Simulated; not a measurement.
Values are calculated unless marked as measured or tabulated.
Am+, 94 electrons, occupied as [Rn] 5f7 7s1. Code: a radial shooting solver on a logarithmic mesh with Libxc functionals. Model: scalar-relativistic Kohn-Sham, LB94 model potential, spin-unpolarised, spherical densities, finite nucleus; Fermi nuclear charge, rms radius 5.9048 fm.

Radial electron density D(r) = 4 pi r^2 rho(r):

r (bohr),D(r) (e/bohr)
0.0008483,21.23
0.001168,31.76
0.001596,45.92
0.002198,64.86
0.003003,87.02
0.004102,110.3
0.005649,130.0
0.007717,138.8
0.01063,133.8
0.01452,123.0
0.01999,126.9
0.02732,157.1
0.03762,187.5
0.05139,174.6
0.07077,149.5
0.09669,173.0
0.1332,170.5
0.1819,117.9
0.2485,128.3
0.3422,111.7
0.4675,54.97
0.6439,43.00
0.8796,29.94
1.211,16.32
1.655,9.197
2.279,3.488
3.113,0.9986
4.288,0.2731
5.858,0.04617
8.067,0.002258

D(r) has 4 maxima, at r = 0.00803, 0.0404, 0.113, 0.278 bohr, and minima at 0.0164, 0.0713, 0.199 bohr, inside which lie 1.83, 10.82, 30.18 electrons.

The calculation behind this needed 2.2 s of wall time on one thread (processor not recorded).
